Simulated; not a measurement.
Problem. Charge is removed step by step from the 4d5/2 level of the palladium ion Pd2+, starting from [Kr] 4d(3/2: 4, 5/2: 4). Method: Dirac Kohn-Sham, PBE, spin-unpolarised, spherical densities, finite nucleus; Fermi nuclear charge, rms radius 4.5318 fm; computed with a radial shooting solver on a logarithmic mesh with Libxc functionals. At the starting occupation the eigenvalue is -27.073 eV. Estimate the energy to remove one whole electron from this level, the eigenvalue at the end, and how far E(n) bends from a straight line.

Solution. Delta-SCF 34.088 eV; final eigenvalue -41.341 eV; the deviation from the straight line is -1.784 eV at 0.5 electron removed, the largest on the grid computed. Slater's transition state (half an electron removed) gives 34.028 eV. Integrating minus the eigenvalue over the occupation (Janak's theorem) gives 34.088 eV. The mean slope of the eigenvalue, de/dn, is 14.3 eV per electron. Ionisation energy of Pd2+ in the NIST Atomic Spectra Database: 32.930 eV (semi-empirical).

Beside tabulated values, note that spin-unpolarised runs miss the spin-polarisation part of the exchange energy of open shells.

Timing: 11 timed runs behind this took 0.09 s of wall time each, on one thread (processor not recorded).
